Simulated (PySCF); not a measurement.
C$_{4}$H$_{12}$NSi, doublet, at a GFN2-xTB geometry; CASSCF(7,9)/STO-3G (PySCF).

Here is a job for PySCF.
```python
from pyscf import gto, scf, mcscf
import numpy

mol = gto.M(
    atom='''
C     2.438718   -0.032730    0.626984
N     1.173893   -0.596081    0.429521
Si   -0.310180    0.007216   -0.080418
C    -0.451329    1.862733   -0.524650
C    -1.576095   -0.405293    1.302331
C    -0.839172   -1.043444   -1.597315
H     2.509656    1.039180    0.409108
H     3.166366   -0.571584    0.007179
H     2.744713   -0.206446    1.666303
H    -1.452776    2.140328   -0.840253
H     0.228975    2.119190   -1.332310
H    -0.193040    2.484641    0.328236
H    -1.409281    0.213977    2.175705
H    -2.586493   -0.236965    0.947621
H    -1.481846   -1.442932    1.596679
H    -0.230636   -0.806692   -2.462033
H    -0.725728   -2.097706   -1.378496
H    -1.877372   -0.851040   -1.842630
''',
    basis='sto-3g',
    charge=0,
    spin=1,
    verbose=4,
)

mf = scf.ROHF(mol)
mf.kernel()
mc = mcscf.CASSCF(mf, 9, 7)
mc.fix_spin_(ss=0.75)
mc.kernel()
occ = numpy.linalg.eigvalsh(mc.fcisolver.make_rdm1(mc.ci, mc.ncas, mc.nelecas))[::-1]
ss = mc.fcisolver.spin_square(mc.ci, mc.ncas, mc.nelecas)[0]
print('natural occupations', occ.round(4), ' <S^2>', round(ss, 4))
```

The log (banner, timings and long lists left out):

```
PySCF version 2.14.0

[INPUT] verbose = 4
[INPUT] num. atoms = 18
[INPUT] num. electrons = 57
[INPUT] charge = 0
[INPUT] spin (= nelec alpha-beta = 2S) = 1
[INPUT] symmetry False subgroup None
[INPUT] Mole.unit = angstrom
[INPUT] Symbol           X                Y                Z      unit          X                Y                Z       unit  Magmom
[INPUT]  1 C      2.438718000000  -0.032730000000   0.626984000000 AA    4.608509115047  -0.061850736057   1.184828044484 Bohr   0.0
[INPUT]  2 N      1.173893000000  -0.596081000000   0.429521000000 AA    2.218336269544  -1.126429838057   0.811677054749 Bohr   0.0
[INPUT]  3 Si    -0.310180000000   0.007216000000  -0.080418000000 AA   -0.586155249318   0.013636263715  -0.151967995485 Bohr   0.0
[INPUT]  4 C     -0.451329000000   1.862733000000  -0.524650000000 AA   -0.852888202074   3.520055213189  -0.991444811253 Bohr   0.0
[INPUT]  5 C     -1.576095000000  -0.405293000000   1.302331000000 AA   -2.978387896296  -0.765892770203   2.461048913531 Bohr   0.0
[INPUT]  6 C     -0.839172000000  -1.043444000000  -1.597315000000 AA   -1.585805251404  -1.971823386321  -3.018487884660 Bohr   0.0
[INPUT]  7 H      2.509656000000   1.039180000000   0.409108000000 AA    4.742562506871   1.963765594126   0.773102075369 Bohr   0.0
[INPUT]  8 H      3.166366000000  -0.571584000000   0.007179000000 AA    5.983564550135  -1.080137217183   0.013566343848 Bohr   0.0
[INPUT]  9 H      2.744713000000  -0.206446000000   1.666303000000 AA    5.186755860533  -0.390126399512   3.148856310541 Bohr   0.0
[INPUT] 10 H     -1.452776000000   2.140328000000  -0.840253000000 AA   -2.745348760341   4.044633736738  -1.587848045344 Bohr   0.0
[INPUT] 11 H      0.228975000000   2.119190000000  -1.332310000000 AA    0.432700039372   4.004688705917  -2.517701013019 Bohr   0.0
[INPUT] 12 H     -0.193040000000   2.484641000000   0.328236000000 AA   -0.364792731086   4.695291007865   0.620276144223 Bohr   0.0
[INPUT] 13 H     -1.409281000000   0.213977000000   2.175705000000 AA   -2.663155122553   0.404357926956   4.111486577847 Bohr   0.0
[INPUT] 14 H     -2.586493000000  -0.236965000000   0.947621000000 AA   -4.887763393105  -0.447798951108   1.790744159886 Bohr   0.0
[INPUT] 15 H     -1.481846000000  -1.442932000000   1.596679000000 AA   -2.800283098782  -2.726746296371   3.017286018844 Bohr   0.0
[INPUT] 16 H     -0.230636000000  -0.806692000000  -2.462033000000 AA   -0.435838874465  -1.524426946878  -4.652568079641 Bohr   0.0
[INPUT] 17 H     -0.725728000000  -2.097706000000  -1.378496000000 AA   -1.371427160928  -3.964089829857  -2.604979903808 Bohr   0.0
[INPUT] 18 H     -1.877372000000  -0.851040000000  -1.842630000000 AA   -3.547718913927  -1.608232521050  -3.482066048907 Bohr   0.0

nuclear repulsion = 310.836669436147
number of shells = 32
number of NR pGTOs = 138
number of NR cGTOs = 46
basis = sto-3g
ecp = {}

******** <class 'pyscf.scf.rohf.ROHF'> ********
method = ROHF
initial guess = minao
damping factor = 0
level_shift factor = 0
DIIS = <class 'pyscf.scf.diis.CDIIS'>
diis_start_cycle = 1
diis_space = 8
diis_damp = 0
SCF conv_tol = 1e-09
SCF conv_tol_grad = None
SCF max_cycles = 50
direct_scf = True
direct_scf_tol = 1e-13
num. doubly occ = 28  num. singly occ = 1
Set gradient conv threshold to 3.16228e-05
init E= -496.374201199619
  HOMO = -0.174087893137152  LUMO = 0.300771497599864  gap/eV = 12.92158
cycle= 1 E= -495.865829773876  delta_E= 0.508  |g|= 0.398  |ddm|= 3.43
  HOMO = 0.0963191471276121  LUMO = 0.50415001511525  gap/eV = 11.09764
cycle= 2 E= -495.964677804187  delta_E= -0.0988  |g|= 0.186  |ddm|= 0.629
  HOMO = -0.0407842731930977  LUMO = 0.480232314644795  gap/eV = 14.17758
cycle= 3 E= -495.979647248916  delta_E= -0.015  |g|= 0.0303  |ddm|= 0.257
  HOMO = -0.028932654211643  LUMO = 0.47391750404906  gap/eV = 13.68325
cycle= 4 E= -495.980428826994  delta_E= -0.000782  |g|= 0.00749  |ddm|= 0.0685
  HOMO = -0.0288982632429995  LUMO = 0.476392567109557  gap/eV = 13.74966
cycle= 5 E= -495.980493154139  delta_E= -6.43e-05  |g|= 0.00217  |ddm|= 0.0173
  HOMO = -0.0283250086766307  LUMO = 0.476784330247544  gap/eV = 13.74473
cycle= 6 E= -495.980496995414  delta_E= -3.84e-06  |g|= 0.000639  |ddm|= 0.00468
  HOMO = -0.028241680206392  LUMO = 0.47682899281617  gap/eV = 13.74367
cycle= 7 E= -495.980497361846  delta_E= -3.66e-07  |g|= 0.000175  |ddm|= 0.00142
  HOMO = -0.0282054937104388  LUMO = 0.476813814826442  gap/eV = 13.74228
cycle= 8 E= -495.980497387756  delta_E= -2.59e-08  |g|= 3.63e-05  |ddm|= 0.000497
  HOMO = -0.0282050542538732  LUMO = 0.476807864677436  gap/eV = 13.74210
cycle= 9 E= -495.980497388972  delta_E= -1.22e-09  |g|= 7.01e-06  |ddm|= 9.54e-05
  HOMO = -0.0282049936279825  LUMO = 0.476808109825211  gap/eV = 13.74211
cycle= 10 E= -495.980497389018  delta_E= -4.64e-11  |g|= 1.64e-06  |ddm|= 1.56e-05
  HOMO = -0.0282049875454636  LUMO = 0.47680801808995  gap/eV = 13.74210
Extra cycle  E= -495.98049738902  delta_E= -1.48e-12  |g|= 6.21e-07  |ddm|= 3.34e-06
converged SCF energy = -495.98049738902

******** <class 'pyscf.mcscf.mc1step.CASSCF'> ********
CAS (4e+3e, 9o), ncore = 25, nvir = 12
max_cycle_macro = 50
max_cycle_micro = 4
conv_tol = 1e-07
conv_tol_grad = None
orbital rotation max_stepsize = 0.02
orbital rotation threshold for CI restart = 0.01
augmented hessian ah_max_cycle = 30
augmented hessian ah_conv_tol = 1e-12
augmented hessian ah_linear dependence = 1e-14
augmented hessian ah_level shift = 1e-08
augmented hessian ah_start_tol = 2.5
augmented hessian ah_start_cycle = 3
augmented hessian ah_grad_trust_region = 3
kf_trust_region = 3
kf_interval = 4
ci_response_space = 4
ci_grad_trust_region = 3
with_dep4 0
natorb = False
canonicalization = True
sorting_mo_energy = False
ao2mo_level = 2
internal_rotation = False
******** <class 'pyscf.fci.addons.SpinPenaltyFCISolver'> ********
max. cycles = 50
conv_tol = 1e-08
davidson only = True
linear dependence = 1e-12
level shift = 0.001
max iter space = 12
nroots = 1
pspace_size = 400
spin = None
CASCI E = -495.998317574478  S^2 = 0.7500000
Set conv_tol_grad to 0.000316228
macro iter   1 ( 21 JK    4 micro), CASSCF E = -496.014058342142  dE = -1.57407677e-02  S^2 = 0.7500000
               |grad[o]|=0.0196  |grad[c]|=0.0752  |ddm|=0.0383  |maxRot[o]|=0.209
macro iter   2 ( 21 JK    4 micro), CASSCF E = -496.021475117991  dE = -7.41677585e-03  S^2 = 0.7500000
               |grad[o]|=0.0205  |grad[c]|=0.0424  |ddm|=0.0169  |maxRot[o]|=0.147
macro iter   3 ( 21 JK    4 micro), CASSCF E = -496.023265268299  dE = -1.79015031e-03  S^2 = 0.7500000
               |grad[o]|=0.013  |grad[c]|=0.0157  |ddm|=0.00791  |maxRot[o]|=0.0686
macro iter   4 ( 21 JK    4 micro), CASSCF E = -496.024017408047  dE = -7.52139748e-04  S^2 = 0.7500000
               |grad[o]|=0.00737  |grad[c]|=0.014  |ddm|=0.00721  |maxRot[o]|=0.076
macro iter   5 ( 21 JK    4 micro), CASSCF E = -496.024345371308  dE = -3.27963261e-04  S^2 = 0.7500000
               |grad[o]|=0.00535  |grad[c]|=0.0136  |ddm|=0.00745  |maxRot[o]|=0.0706
macro iter   6 ( 21 JK    4 micro), CASSCF E = -496.024484196938  dE = -1.38825631e-04  S^2 = 0.7500000
               |grad[o]|=0.00451  |grad[c]|=0.0131  |ddm|=0.00696  |maxRot[o]|=0.0524
macro iter   7 ( 21 JK    4 micro), CASSCF E = -496.024515364326  dE = -3.11673877e-05  S^2 = 0.7500000
               |grad[o]|=0.00411  |grad[c]|=0.0122  |ddm|=0.00607  |maxRot[o]|=0.0326
macro iter   8 ( 21 JK    4 micro), CASSCF E = -496.024507836624  dE =  7.52770165e-06  S^2 = 0.7500000
               |grad[o]|=0.00402  |grad[c]|=0.0117  |ddm|=0.00557  |maxRot[o]|=0.0185
macro iter   9 ( 19 JK    4 micro), CASSCF E = -496.025026376139  dE = -5.18539515e-04  S^2 = 0.7500000
               |grad[o]|=0.00403  |grad[c]|=0.00236  |ddm|=0.00222  |maxRot[o]|=0.0599
macro iter  10 ( 20 JK    4 micro), CASSCF E = -496.025120450921  dE = -9.40747817e-05  S^2 = 0.7500000
               |grad[o]|=0.00241  |grad[c]|=0.00641  |ddm|=0.00373  |maxRot[o]|=0.0126
macro iter  11 ( 16 JK    4 micro), CASSCF E = -496.025195693993  dE = -7.52430726e-05  S^2 = 0.7500000
               |grad[o]|=0.0021  |grad[c]|=0.00505  |ddm|=0.00222  |maxRot[o]|=0.0148
macro iter  12 ( 10 JK    4 micro), CASSCF E = -496.025262981759  dE = -6.72877655e-05  S^2 = 0.7500000
               |grad[o]|=0.00168  |grad[c]|=0.00245  |ddm|=0.00169  |maxRot[o]|=0.0172
macro iter  13 (  4 JK    1 micro), CASSCF E = -496.025325236965  dE = -6.22552066e-05  S^2 = 0.7500000
               |grad[o]|=0.00121  |grad[c]|=0.00372  |ddm|=0.00157  |maxRot[o]|=0.0346
macro iter  14 (  6 JK    2 micro), CASSCF E = -496.025326924511  dE = -1.68754605e-06  S^2 = 0.7500000
               |grad[o]|=0.00033  |grad[c]|=0.000139  |ddm|=0.000419  |maxRot[o]|=0.0051
macro iter  15 (  3 JK    1 micro), CASSCF E = -496.025326964693  dE = -4.01815896e-08  S^2 = 0.7500000
               |grad[o]|=3.84e-05  |grad[c]|=9.77e-05  |ddm|=3.57e-05  |maxRot[o]|=0.00157
1-step CASSCF converged in  15 macro (246 JK  52 micro) steps
CASSCF canonicalization
Density matrix diagonal elements [1.97763671e+00 1.97277248e+00 1.98221507e+00 1.00110085e+00
 1.68666621e-02 2.03002657e-02 2.05808028e-02 8.05420397e-03
 4.72959254e-04]
CASSCF energy = -496.025326964693
CASCI E = -496.025326964693  E(CI) = -10.4159847276345  S^2 = 0.7500000
natural occupations [1.9833e+00 1.9770e+00 1.9738e+00 1.0003e+00 2.6000e-02 2.0500e-02
 1.7700e-02 1.2000e-03 3.0000e-04]  <S^2> 0.75
```
